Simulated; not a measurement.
```yaml
crystal:
  periodic: [false, false, false]
  atoms:
    - {symbol: Si, position_ang: [-1.464716, -2.650993, -1.111522]}
    - {symbol: Si, position_ang: [-1.579487, 1.951303, -2.041456]}
    - {symbol: Si, position_ang: [0.012082, 1.869405, -0.341725]}
    - {symbol: Si, position_ang: [2.335516, 1.091268, 2.314329]}
    - {symbol: C, position_ang: [1.136499, 1.238305, 0.988310]}
    - {symbol: C, position_ang: [0.580855, -1.184327, 0.859614]}
    - {symbol: C, position_ang: [-1.023903, -0.904143, -0.941983]}
    - {symbol: C, position_ang: [-0.281490, -1.738315, 0.021327]}
    - {symbol: C, position_ang: [-0.956332, 0.498533, -1.123153]}
    - {symbol: C, position_ang: [1.240975, -0.171047, 1.376280]}
basis:
  gaussian: {orbitals: def2-TZVPD}
total_charge: -1
magnetization: {spin_polarized: true, initial_magnetization: 1}
hamiltonian: {xc: pbe0, dispersion: d4}
scf: {omitted_lower_state_checks: [starts]}
output: {orbitals: {seedname: orbitals}}
```

```sh
$ dft run in.yaml --threads 4 --pin off --events-out ev --progress --plain --max-ram 4787MiB
```

(1) Does this run fit into the memory that it is given?

Results:

(1) No. It has 394 basis functions, and the program plans for 5.12 GiB where 4.67 GiB are given.

The PBE0-D4/def2-TZVPD single point behind this (10 atoms in its input) lasted 4.9 s of wall time on 4 threads of Arm Neoverse V2. The host was shared with other jobs. The program was a development build.
